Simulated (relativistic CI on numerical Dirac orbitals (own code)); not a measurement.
**Og45+: computed level list**

Calculated at this level of theory: Dirac-Coulomb-Breit CI, orbitals from a KLI potential per configuration, a model potential for QED, unscaled Slater integrals (own radial code, finite nucleus).

Configurations in the expansion (outside the closed core [Kr] 4d10 4f14): 5s2 5p6 5d5, 5s2 5p6 5d4 5f, 5s2 5p5 5d6, 5s2 5p6 5d3 5f 6s, 5s2 5p6 5d4 6p, 5s2 5p6 5d3 6s 6p, 5s2 5p6 5d3 6s2, 5s2 5p6 5d2 5f 6s2, 5s2 5p6 5d2 6s2 6p, 5p6 5d7, 5p5 5d8. Double excitations out of closed p, d and f shells are left out; levels of such configurations are missing from the list, as are those of other unlisted configurations, and high levels can miss mixing partners.

The lowest level is 5s2 5p6 5d5 2D_5/2, with 28 % of that term; Hund's rules for 5s2 5p6 5d5 give 6S with J = 5/2, of which the calculation keeps J, while another term leads.

```tsv
No.	Configuration	Term	J	E (cm⁻¹)	%	jj configuration (%)
1	5s2 5p6 5d5	2D	5/2	0	28	5d5/2 (99)
2	5s2 5p6 5d5	6S	5/2	395314	29	5d3/2^3 5d5/2^2 (99)
3	5s2 5p6 5d5	4G	7/2	430966	29	5d3/2^3 5d5/2^2 (100)
4	5s2 5p6 5d5	4D	3/2	435801	37	5d3/2^3 5d5/2^2 (100)
5	5s2 5p6 5d5	2H	11/2	438833	47	5d3/2^3 5d5/2^2 (100)
6	5s2 5p6 5d5	2G	9/2	454341	37	5d3/2^3 5d5/2^2 (99)
7	5s2 5p6 5d5	2D	5/2	466187	41	5d3/2^3 5d5/2^2 (99)
8	5s2 5p6 5d5	2F	7/2	478191	40	5d3/2^3 5d5/2^2 (100)
9	5s2 5p6 5d5	2S	1/2	480353	37	5d3/2^3 5d5/2^2 (98)
10	5s2 5p6 5d5	2D	3/2	534965	67	5d3/2^3 5d5/2^2 (98)
11	5s2 5p6 5d5	6S	5/2	821353	40	5d3/2^2 5d5/2^3 (98)
12	5s2 5p6 5d5	4D	7/2	851191	52	5d3/2^2 5d5/2^3 (100)
13	5s2 5p6 5d5	4G	11/2	855719	51	5d3/2^2 5d5/2^3 (100)
14	5s2 5p6 5d5	4G	9/2	860415	66	5d3/2^2 5d5/2^3 (99)
15	5s2 5p6 5d5	4D	1/2	872110	79	5d3/2^2 5d5/2^3 (100)
16	5s2 5p6 5d5	2I	13/2	874872	100	5d3/2^2 5d5/2^3 (100)
17	5s2 5p6 5d5	4P	3/2	877839	54	5d3/2^2 5d5/2^3 (99)
18	5s2 5p6 5d5	2F	5/2	881255	42	5d3/2^2 5d5/2^3 (99)
19	5s2 5p6 5d5	2H	9/2	899801	53	5d3/2^2 5d5/2^3 (100)
20	5s2 5p6 5d5	2G	7/2	907330	61	5d3/2^2 5d5/2^3 (100)
21	5s2 5p6 5d5	4F	5/2	909856	66	5d3/2^2 5d5/2^3 (100)
22	5s2 5p6 5d5	2D	3/2	911763	81	5d3/2^2 5d5/2^3 (98)
23	5s2 5p6 5d5	4P	1/2	930365	51	5d3/2^2 5d5/2^3 (97)
24	5s2 5p6 5d5	2G	7/2	933306	49	5d3/2^2 5d5/2^3 (99)
25	5s2 5p6 5d5	2G	9/2	959951	82	5d3/2^2 5d5/2^3 (100)
26	5s2 5p6 5d5	2P	3/2	1001887	74	5d3/2^2 5d5/2^3 (99)
27	5s2 5p6 5d5	2D	5/2	1017031	83	5d3/2^2 5d5/2^3 (99)
28	5s2 5p6 5d5	4P	5/2	1283843	33	5d3/2 5d5/2^4 (99)
29	5s2 5p6 5d5	2F	7/2	1314929	28	5d3/2 5d5/2^4 (100)
30	5s2 5p6 5d5	4D	3/2	1321368	33	5d3/2 5d5/2^4 (100)
31	5s2 5p6 5d5	2H	11/2	1322979	53	5d3/2 5d5/2^4 (100)
32	5s2 5p6 5d5	2G	9/2	1341092	47	5d3/2 5d5/2^4 (99)
33	5s2 5p6 5d5	2D	5/2	1354791	54	5d3/2 5d5/2^4 (99)
34	5s2 5p6 5d5	2G	7/2	1364399	47	5d3/2 5d5/2^4 (100)
35	5s2 5p6 5d5	2S	1/2	1379954	40	5d3/2 5d5/2^4 (98)
36	5s2 5p6 5d5	2D	3/2	1431399	73	5d3/2 5d5/2^4 (99)
37	5s2 5p6 5d5	2D	5/2	1771990	34	5d5/2^5 (99)
38	5d4(3P) 5f	4G°	5/2	1849171	28	5d3/2^4 5f5/2 (96)
39	5p5 5d6(3F)	4G°	11/2	1917193	44	5p3/2^3 5d5/2^2 (98)
40	5p5 5d6(3P)	4D°	7/2	1928603	27	5p3/2^3 5d5/2^2 (77)
41	5p5 5d6(1D)	2D°	5/2	1938366	31	5p3/2^3 5d5/2^2 (98)
42	5p5 5d6(3F)	4F°	9/2	1953270	39	5p3/2^3 5d5/2^2 (98)
43	5p5 5d6(1D)	2P°	1/2	1981825	42	5p3/2^3 5d5/2^2 (97)
44	5p5 5d6(3P)	4D°	7/2	2010660	31	5p3/2^3 5d5/2^2 (79)
45	5p5 5d6(1S)	2P°	3/2	2047719	35	5p3/2^3 5d5/2^2 (93)
46	5p5 5d6(3F)	2D°	5/2	2053581	20	5p3/2^3 5d5/2^2 (72)
47	5p5 5d6(3P)	2P°	3/2	2055590	23	5p3/2^3 5d5/2^2 (83)
48	5d4(3P) 5f	4F°	7/2	2063368	13	5d3/2^4 5f7/2 (50)
49	5d4(5D) 5f	6H°	5/2	2249446	24	5d3/2^3 5d5/2 5f5/2 (95)
50	5d4(3P) 5f	4F°	3/2	2260913	38	5d3/2^3 5d5/2 5f5/2 (97)
51	5d4(5D) 5f	6H°	7/2	2261157	25	5d3/2^3 5d5/2 5f5/2 (96)
52	5d4(1G) 5f	2I°	11/2	2269787	27	5d3/2^3 5d5/2 5f5/2 (97)
53	5d4(3F) 5f	4I°	9/2	2279652	25	5d3/2^3 5d5/2 5f5/2 (95)
54	5d4(1D) 5f	2G°	7/2	2293309	23	5d3/2^3 5d5/2 5f5/2 (96)
55	5d4(1D) 5f	2F°	5/2	2296468	28	5d3/2^3 5d5/2 5f5/2 (97)
56	5d4(1G) 5f	2H°	9/2	2298381	26	5d3/2^3 5d5/2 5f5/2 (94)
57	5d4(1G) 5f	2K°	13/2	2302129	28	5d3/2^3 5d5/2 5f5/2 (97)
58	5d4(1D) 5f	2D°	3/2	2306682	22	5d3/2^3 5d5/2 5f5/2 (93)
59	5d4(3D) 5f	4P°	1/2	2317998	29	5d3/2^3 5d5/2 5f5/2 (95)
60	5d4(3G) 5f	4H°	7/2	2328048	25	5d3/2^3 5d5/2 5f5/2 (91)
61	5p5 5d6(5D)	6F°	9/2	2329032	37	5p3/2^3 5d3/2^3 5d5/2^3 (90)
62	5p5 5d6(5D)	6F°	11/2	2331688	45	5p3/2^3 5d3/2^3 5d5/2^3 (95)
63	5p5 5d6(5D)	6D°	7/2	2337759	15	5p3/2^3 5d3/2^3 5d5/2^3 (81)
64	5d4(1D) 5f	2H°	9/2	2342219	19	5d3/2^3 5d5/2 5f5/2 (84)
65	5s2 5p5 5d6	4F°	5/2	2344255	16	5p3/2^3 5d3/2^3 5d5/2^3 (74)
66	5p5 5d6(3G)	4H°	13/2	2345895	62	5p3/2^3 5d3/2^3 5d5/2^3 (94)
67	5d4(3F) 5f	4G°	5/2	2345998	21	5d3/2^3 5d5/2 5f5/2 (83)
68	5p5 5d6(3F)	2D°	3/2	2350310	19	5p3/2^3 5d3/2^3 5d5/2^3 (87)
69	5p5 5d6(5D)	6D°	9/2	2354518	20	5p3/2^3 5d3/2^3 5d5/2^3 (83)
70	5d4(3F) 5f	4D°	1/2	2356995	43	5d3/2^3 5d5/2 5f5/2 (90)
```

Energies count from the lowest computed level; ° marks odd parity. Percentages are summed over parent terms; the parents shown are those of the largest component, closed shells are left out there. Filled j subshells are mostly left out of the jj labels.

The mean weight of the leading LS term, summed over parents, in these 70 levels is 41 %, and that of the leading jj configuration (from the same eigenvectors) 94 %, so jj coupling describes them better and the LS labels are nominal.

At this charge energies of transitions that change n are usually good to better than 1 %, and those within a shell (Δn = 0) to a few per cent.

LS names give the leading component of a level, which can be under half, so a name can repeat, a term be missing and a line seem to break the LS rules.

The run behind this took 1.5 s (wall time) on one thread of Arm Neoverse V1. The host was shared, so the time is rough.
